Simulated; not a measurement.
The gradient vanishes at this geometry of OsH4.

```xyz
5

Os     0.2824     0.2715    -0.3582
H      1.6158    -0.6051     0.1276
H     -0.6147     1.6163     0.0535
H     -1.2087    -0.0769     0.0693
H     -0.0749    -1.2058     0.1078
```
Charge 0, spin multiplicity 3.

**Question.** Is this stationary point a minimum or a saddle point for B3LYP (VWN5)/def2-TZVP with def2 ECPs, unrestricted? Give the evidence from the Hessian.

**Answer.** Minimum. Vibrational wavenumbers (cm⁻¹): 154, 421, 642, 823, 994, 1906, 2036, 2236, 2244. At this level the state lies 0.88 eV above the end found at multiplicity 1. At this point <S²> = 2.01. Spin–orbit coupling is left out, which matters for heavy atoms.
